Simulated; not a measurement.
Problem. Species: the curium ion Cm3+. Configuration: [Rn] 5f7 (the NIST ground configuration). Method: Dirac Kohn-Sham, BLYP, spin-unpolarised, spherical densities, finite nucleus; open shells are shared between the two j in proportion to 2j + 1; Fermi nuclear charge, rms radius 5.8153 fm; computed with a radial shooting solver on a logarithmic mesh with Libxc functionals.

Spin-orbit splittings of the eigenvalues, e(l+1/2) - e(l-1/2), with zeta = 2 splitting/(2l+1) and mean radii in bohr:

shell  occ.  splitting (eV)  zeta (eV)  <r> j=l-1/2  <r> j=l+1/2
2p        6            4740       3160      0.04254      0.05333
3p        6            1104      736.2       0.1292       0.1486
3d       10           218.5      87.42       0.1278       0.1334
4p        6           294.1      196.1       0.2961       0.3337
4d       10           53.29      21.32       0.3287       0.3397
4f       14           14.39      4.111       0.3250       0.3303
5p        6           73.34      48.89       0.6350       0.7147
5d       10           10.95      4.382       0.7895       0.8172
5f        7               ?          ?        1.189        1.222
6p        6           12.18      8.117        1.489        1.722

Estimate the 5f splitting.

Solution. 1.423 eV (zeta = 0.4067 eV).

The run behind this took 0.15 s of wall time on one thread (processor not recorded).
